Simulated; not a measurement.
Z-matrix (Å, degrees):
```
C
C 1 1.505
F 1 1.382 2 110.9
N 1 1.411 2 109.2 3 -124.7
H 1 1.098 2 108.6 3 116.4
S 2 1.600 1 126.5 3 16.0
H 2 1.092 1 112.0 3 -166.5
Si 4 1.737 1 123.6 2 -156.2
H 4 1.010 1 112.8 2 48.8
H 8 1.487 4 114.5 1 -77.8
H 8 1.484 4 107.3 1 161.6
H 8 1.485 4 106.3 1 42.3
```

The species carries charge 0 and has multiplicity 1.

(1) List the PBE0/def2-TZVPP orbital energies in eV (the Gaussian-basis code of the program). (Estimate.)

Results:

(1) Computed: Occupied: -2422.43, -1803.09, -673.75, -391.81, -281.69, -280.41, -217.76, -161.60, -161.56, -161.35, -145.40, -100.07, -100.05, -100.03, -33.69, -25.83, -22.78, -19.58, -16.68, -16.08, -15.12, -14.01, -13.79, -12.13, -11.42, -10.94, -10.36, -10.19, -10.01, -9.10, -8.09, -6.74. Lowest empty: -2.52, 0.22, 1.04, 1.42, 1.66, 1.80, 2.00, 2.46.
